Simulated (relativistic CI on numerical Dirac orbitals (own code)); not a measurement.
**Level scheme of Rf⁶⁷⁺**

Computed by Dirac-Coulomb-Breit CI, KLI orbitals optimised for each configuration, model QED (radiative potential, 1s self-energy scaled to tabulated hydrogen-like ionisation energies), unscaled Slater integrals (own radial code, finite nucleus).

Configurations in the expansion (outside the closed core [Ar] 3d10): 4s2.4p6.4d, 4s2.4p6.4f, 4s2.4p5.4d2, 4s2.4p5.4d.4f, 4s.4p6.4d2, 4s.4p6.4d.4f, 4s2.4p6.5s, 4s2.4p6.5p, 4p6.4d3, 4p5.4d4, 4p5.4d3.4f, 4s.4p6.4f2, 4s.4p5.4f3, 4p6.4f3. Double excitations out of closed p, d and f shells are left out; levels of such configurations are missing from the list, as are those of other unlisted configurations, and high levels can miss mixing partners.

The lowest level is 4s2.4p6.4d 2D_3/2, with 100 % of that term; Hund's rules for 4s2.4p6.4d give 2D with J = 3/2, in agreement.

```csv
No.,Configuration,Term,J,E (eV),%,Next component (%),Landé g,Lifetime (s)
1,4s2.4p6.4d,2D,3/2,0.000,100,,0.788,
2,4s2.4p6.4d,2D,5/2,113.218,100,,1.189,1.23e-07
3,4s2.4p5.4d2,4D°,3/2,267.378,35,26 4F°,0.943,1.03e-10
4,4s2.4p5.4d2,4D°,1/2,271.131,77,20 2P°,0.178,1.75e-11
5,4s2.4p5.4d2,4F°,5/2,273.696,32,24 2D°,0.999,3.12e-11
6,4s2.4p5.4d2,2G°,7/2,275.117,35,28 2F°,1.015,8.67e-08
7,4s2.4p5.4d2,2P°,3/2,290.022,36,19 4P°,1.311,8.71e-11
8,4s2.4p5.4d2,4D°,5/2,375.462,47,21 4P°,1.267,6.87e-10
9,4s2.4p5.4d2,4G°,9/2,380.195,69,20 2G°,1.164,9.35e-08
10,4s2.4p5.4d2,4F°,7/2,382.057,42,31 4D°,1.238,3.46e-11
11,4s2.4p5.4d2,4D°,3/2,385.666,47,34 2D°,1.096,1.72e-11
12,4s2.4p5.4d2,4P°,5/2,386.198,37,34 2F°,1.198,3.34e-11
13,4s2.4p5.4d2,2H°,11/2,387.659,75,25 4G°,1.125,8.10e-05
14,4s2.4p5.4d2,2G°,7/2,388.690,45,30 2F°,1.067,9.19e-10
15,4s2.4p5.4d2,2S°,1/2,392.503,36,29 4P°,1.621,8.28e-09
16,4s2.4p5.4d2,2G°,7/2,396.759,33,33 2F°,1.120,9.94e-11
17,4s2.4p5.4d2,4D°,5/2,397.247,46,40 2D°,1.233,4.35e-11
18,4s2.4p5.4d2,4S°,3/2,399.797,38,28 2D°,1.463,6.62e-11
19,4s2.4p5.4d2,2G°,9/2,400.833,65,20 2H°,1.089,2.22e-06
20,4s2.4p5.4d2,2F°,5/2,406.425,49,38 4s2.4p6.4f 2F°,0.878,1.38e-12
21,4s2.4p5.4d2,2D°,3/2,421.946,46,24 4F°,0.865,2.73e-13
22,4s2.4p5.4d2,2P°,1/2,430.501,74,20 4D°,0.627,2.30e-13
23,4s2.4p6.4f,2F°,5/2,458.743,60,30 4s2.4p5.4d2 2F°,0.865,1.67e-13
24,4s2.4p6.4f,2F°,7/2,467.324,85,7 4s2.4p5.4d2 2F°,1.151,4.83e-12
25,4s2.4p5.4d2,4G°,11/2,492.734,75,25 2H°,1.217,6.78e-08
26,4s2.4p5.4d2,2D°,5/2,497.840,53,19 2F°,1.205,2.84e-10
27,4s2.4p5.4d2,4F°,9/2,500.757,52,41 2G°,1.201,6.09e-08
28,4s2.4p5.4d2,2F°,7/2,505.837,48,40 4D°,1.233,3.46e-12
29,4s2.4p5.4d2,2P°,1/2,507.618,59,26 2S°,1.096,7.90e-11
30,4s2.4p5.4d2,2P°,3/2,523.693,55,23 2D°,1.281,1.31e-09
31,4s2.4p5.4d2,2F°,7/2,527.164,43,26 4D°,1.154,3.88e-13
32,4s2.4p5.4d2,2P°,3/2,540.056,56,17 2D°,1.273,2.64e-13
33,4s2.4p5.4d2,2D°,5/2,543.366,57,15 2F°,1.161,1.96e-13
34,4s2.4p5.4d.4f,4G,5/2,685.834,83,12 2F,0.622,9.72e-12
35,4s2.4p5.4d.4f,2I,11/2,697.508,47,32 4I,0.963,2.40e-11
36,4s2.4p5.4d.4f,4G,7/2,698.687,37,33 4H,0.878,5.36e-12
37,4s2.4p5.4d.4f,4F,3/2,701.718,34,26 2D,0.854,8.60e-13
38,4s2.4p5.4d.4f,4D,1/2,702.471,63,32 2P,0.308,8.33e-13
39,4s2.4p5.4d.4f,4H,9/2,703.834,31,30 2H,0.915,2.29e-11
40,4s2.4p5.4d.4f,2D,5/2,704.122,29,26 4F,1.018,9.36e-13
41,4s2.4p5.4d.4f,2F,7/2,707.468,31,27 2G,1.018,9.58e-13
42,4s2.4p5.4d.4f,4F,3/2,711.922,68,14 2D,0.591,4.27e-13
43,4s2.4p5.4d.4f,4F,5/2,713.316,33,27 4G,0.907,4.07e-13
44,4s2.4p5.4d.4f,2H,9/2,718.438,39,29 4H,0.990,3.69e-13
45,4s2.4p5.4d.4f,4G,7/2,720.399,31,26 2G,0.954,3.56e-13
46,4s2.4p5.4d.4f,4P,1/2,721.951,46,25 2S,1.818,6.69e-13
47,4s2.4p5.4d.4f,2D,5/2,728.497,34,19 2F,1.113,5.06e-13
48,4s2.4p5.4d.4f,2P,3/2,729.874,28,24 4D,1.232,5.28e-13
49,4s2.4p5.4d.4f,4D,7/2,735.064,27,23 4F,1.153,1.16e-12
50,4s2.4p5.4d.4f,2H,11/2,738.730,38,29 4G,1.136,1.21e-12
51,4s2.4p5.4d.4f,4F,9/2,740.683,39,34 4G,1.192,1.15e-12
52,4s2.4p5.4d.4f,4I,13/2,743.627,49,39 2I,1.100,1.82e-12
53,4s2.4p5.4d.4f,4D,7/2,744.776,30,21 2F,1.171,1.12e-12
54,4s2.4p5.4d.4f,2F,5/2,744.815,40,22 4D,1.058,1.08e-12
55,4s2.4p5.4d.4f,2G,9/2,747.187,35,29 2H,1.064,1.32e-12
56,4s2.4p5.4d.4f,4G,9/2,751.693,32,21 2G,1.088,1.43e-12
57,4s2.4p5.4d.4f,2F,5/2,751.760,52,23 2D,0.960,1.20e-12
58,4s2.4p5.4d.4f,2G,7/2,753.538,41,17 4D,1.037,1.21e-12
59,4s2.4p5.4d.4f,2P,3/2,753.544,26,26 2D,1.256,1.09e-12
60,4s2.4p5.4d.4f,4H,11/2,755.678,37,27 2H,1.068,1.71e-12
61,4s2.4p5.4d.4f,2G,7/2,756.493,29,22 4D,1.097,1.20e-12
62,4s2.4p5.4d.4f,2D,3/2,757.951,47,28 2P,1.008,1.13e-12
63,4s2.4p5.4d.4f,4P,5/2,759.609,35,28 2D,1.311,1.01e-12
64,4s2.4p5.4d.4f,2P,1/2,761.105,49,27 2S,1.092,1.18e-12
65,4s2.4p5.4d.4f,4F,5/2,813.485,31,28 4D,1.156,6.21e-13
66,4s2.4p5.4d.4f,4F,7/2,815.099,39,19 4G,1.125,5.81e-13
67,4s2.4p5.4d.4f,4P,3/2,815.352,40,24 4D,1.466,6.83e-13
68,4s2.4p5.4d.4f,4H,11/2,817.481,43,41 2H,1.099,5.35e-13
69,4s2.4p5.4d.4f,4G,9/2,819.519,41,23 4F,1.150,5.53e-13
70,4s2.4p5.4d.4f,2F,5/2,821.223,37,21 4D,1.056,6.18e-13
```

Energies count from the lowest computed level; ° marks odd parity; lifetimes are radiative, by E1, M1, E2, M2, E3 decay to levels of this space only.

The mean weight of the leading LS term, summed over parents, in these 70 levels is 47 %, and that of the leading jj configuration (from the same eigenvectors) 96 %, so jj coupling describes them better and the LS labels are nominal.

At this charge energies of transitions that change n are usually good to better than 1 %, and those within a shell (Δn = 0) to a few per cent.

LS names give the leading component of a level, which can be under half, so a name can repeat, a term be missing and a line seem to break the LS rules.

The run behind this took 4.1 s on one thread of Intel Xeon Platinum 8259CL (Skylake/Cascade Lake). The host was shared with other jobs, which can slow a run.
